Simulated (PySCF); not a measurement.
Lowest singlet excitation (eV) of eight silicon and germanium compounds: TDDFT-PBE beside TDDFT-ωB97X, computed with PySCF for isolated molecules in the bases named; differences from unrounded values. The eight are the first of their class met in an unordered collection, after screening for sound electronic states; none was chosen by its value. Each molecule has one DFT geometry for both levels.

| molecule | basis | TDDFT-ωB97X | TDDFT-PBE | difference |
|---|---|---|---|---|
| Si(H)(F)(Br)(vinyl) (C2H4BrFSi), SMILES C([SiH](Br)F)=C | def2-SVPD | 6.63 | 5.10 | -1.53 |
| C3H9NSi, SMILES C=CN(C)[SiH3] | def2-SVPD | 5.96 | 4.62 | -1.34 |
| Si(H)(Br)(NH2)2 (BrH5N2Si), SMILES N[SiH](N)Br | def2-SVPD | 7.31 | 6.10 | -1.20 |
| Si(F)(Cl)(OMe)(NH2) (CH5ClFNOSi), SMILES N[Si](F)(Cl)OC | def2-SVPD | 7.60 | 6.29 | -1.31 |
| C₂H₄F₂Ge, SMILES [CH]([GeH]([F])[F])=C | def2-SVPD | 6.86 | 5.95 | -0.91 |
| Si(H)(F)(OH)(OMe) (CH5FO2Si), SMILES O([SiH](O)F)C | def2-SVPD | 8.51 | 6.76 | -1.75 |
| Si(F)(H)2(nPr) (C3H9FSi), SMILES CCC[SiH2]F | def2-SVPD | 7.79 | 6.58 | -1.21 |
| CH5FO3Si, SMILES CO[Si](O)(O)F | def2-SVPD | 8.37 | 6.22 | -2.14 |

TDDFT-PBE lies below TDDFT-ωB97X in 8 and above it in 0 of the eight; the mean signed difference is -1.42 and the largest -2.14 eV.
